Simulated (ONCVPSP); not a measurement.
## Pa (Z = 91): one change to an ONCV potential, before and after

ONCVPSP 4.0.1 input, shortened (lines: element, Z, core and valence counts, functional; n l f; lmax; l rc ep ncon nbas qcut; lloc lpopt rc5 dvloc0; l nproj debl; icmod fcfact rcfact), PBE, scalar-relativistic:

```
  Pa 91.00   13    5        4      upf
    1    0    2.00
    2    0    2.00
    2    1    6.00
    3    0    2.00
    3    1    6.00
    3    2   10.00
    4    0    2.00
    4    1    6.00
    4    2   10.00
    4    3   14.00
    5    0    2.00
    5    1    6.00
    5    2   10.00
    5    3    2.00
    6    0    2.00
    6    1    6.00
    6    2    1.00
    7    0    2.00
    3
    0    2.20    0.00    4    8    5.70
    1    2.60    0.00    4    7    5.60
    2    4.00    0.00    5    9    4.10
    3    2.10    0.00    3    8    9.10
    3    5    2.10    0.00
    0    2    3.80
    1    3    0.50
    2    2    2.70
    3    0    1.80
    1    0.25    0.00
```

In the p channel the program set the typed energies aside and used -0.823, 0.250, 0.750 Ha.

Change: f: nproj 1; local potential polynomial inside 1.55 bohr (lpopt 5, dvloc0 0 Ha).

Cutoffs: the cutoffs (Ha) at which the residual kinetic energy of the hardest occupied pseudo-wave falls to 1 and 0.1 mHa per electron; they do not see the model core or the augmentation charge, which bear on the density cutoff. Errors are all-electron minus pseudo energies relative to the spin-unpolarised reference configuration.

Question: What does the change do?

Answer: The potential gets neither clearly harder nor softer (29 Ha and 33 Ha → 29 Ha and 33 Ha); both files keep a bound ghost (s); the errors of the 3 common tests hardly move; the range in which the s phases agree widens (upper end 3.1 → at the end of the scan).

| quantity | base | changed |
| --- | --- | --- |
| cutoff, loose | 29 Ha | 29 Ha |
| cutoff, tight | 33 Ha | 33 Ha |
| bound ghosts | s | s |
| GHOST(+) flags under 300 eV | d at 100.7 eV, p at 110.5 eV | p at 161.5 eV |
| tests with a reliable result | 3 of 4 | 3 of 4 |
| error for 5f2 6s2 6p6 6d1 7s1, meV [ΔE 6.59 eV] | -3.9 | -3.9 |
| error for 5f2 6s2 6p6 6d1 7s0, meV [ΔE 18.41 eV] | -11 | -11 |
| error for 5f2 6s2 6p6 6d1 7s0 7p2, meV [ΔE 6.35 eV] | -4.0 | -4.0 |
| s: phases at 2.23 bohr within 0.05 rad from the reference energy up to (Ha; the scan ends near 5) | 3.1 | to the end of the scan |
| p: phases at 2.64 bohr within 0.05 rad from the reference energy up to (Ha; the scan ends near 5) | 4.0 | to the end of the scan |
| d: phases at 4.06 bohr within 0.05 rad from the reference energy up to (Ha; the scan ends near 5) | 3.7 | 4.1 |
| f: phases at 2.13 bohr within 0.05 rad from the reference energy up to (Ha; the scan ends near 5) | 0.8 | 1.1 |
| rms error of d²Exc/dni dnj with the model core, mHa | 1.13 | 1.13 |

 A true bound ghost makes a file unfit for plane-wave use even where its test errors are small: the radial tests pick states by their node count and pass the ghost by.

Run times: two timed runs behind this took 5.8 s of wall time each, on one thread (processor not recorded).
